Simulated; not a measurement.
`[CH3][Sn]([NH2])([OH])[F]` → CH₃NH₂ + `[OH][Sn][F]` at 500 K and 1 bar (stannylene formation by 1,1-elimination).

Computed with an electronic-structure code on PBE0-D4/def2-TZVP structures; ΔE is electronic, products minus reactants. CCSD(T)/CBS is the MP2 limit (def2-TZVPP, def2-QZVPP) plus CCSD(T) − MP2 in def2-TZVPP, frozen cores. Elements past krypton have def2 core potentials. For Sn outer-core shells are correlated without core-valence functions, which leaves a few kJ/mol of doubt a bond. One conformer a species, not always the lowest.

| species | CCSD(T)/CBS energy (Eh) | H − E (kJ/mol) | S (J/(mol·K)) |
| --- | --- | --- | --- |
| `[CH3][Sn]([NH2])([OH])[F]` | -485.44180 | 257.7 | 475.5 |
| CH₃NH₂ | -95.75281 | 191.8 | 270.3 |
| `[OH][Sn][F]` | -389.66871 | 64.5 | 325.7 |

H − E and S are ideal-gas, rigid-rotor, harmonic terms from PBE0-D4/def2-TZVP, for one conformer and one mirror image of each species. 1 Eh = 2625.50 kJ/mol, R = 8.31446 J/(mol·K).

Question: By hand: ΔE, ΔH, ΔS and ΔG.

Answer: ΔE = (-95.75281) + (-389.66871) − (-485.44180) = 0.02028 Eh = 53.2 kJ/mol. Δ(H − E) = 191.8 + 64.5 − 257.7 = -1.4, so ΔH = 51.8 kJ/mol. ΔS = 270.3 + 325.7 − 475.5 = 120.5 J/(mol·K). ΔG = 51.8 − 500 × (120.5)/1000 = -8.5 kJ/mol.

Question: By hand: the equilibrium constant, and the temperature at which ΔG would vanish if ΔH and ΔS stayed fixed.

Answer: log₁₀ K = −ΔG/(RT ln 10) = 0.9. ΔG = 0 at ΔH/ΔS = 430 K.

The number of gas molecules changes by +1, which sets the sign of ΔS. A doubt of 5 kJ/mol in ΔE shifts log₁₀ K by 0.5 here. Other conformers and mirror images would add mixing entropy, several J/(mol·K) or more a flexible species. Modes under 60 cm⁻¹, often nearly free rotors, make the harmonic entropy too high. These are equilibria of isolated gas molecules and say nothing of rates. Largest T1 diagnostic: 0.018 (customary marks: 0.02 for closed shells, 0.045 for open ones).

Wall times of runs on species here (4 to 11 atoms): PBE0-D4/def2-TZVPP single point (3 runs), 0.7 to 2.1 s each on 2 to 4 threads; CCSD(T)/def2-TZVPP single point (3 runs), 7 s to 2.9 min each on 2 to 4 threads; MP2/def2-QZVPP single point (2 runs), 4.9 to 16 s each on 2 to 4 threads; CCSD(T)/def2-QZVPP single point, 86 s on 4 threads. They ran on Arm Neoverse V2 or Intel Xeon Platinum 8488C (where recorded). Some hosts were shared, and the program was a development build.
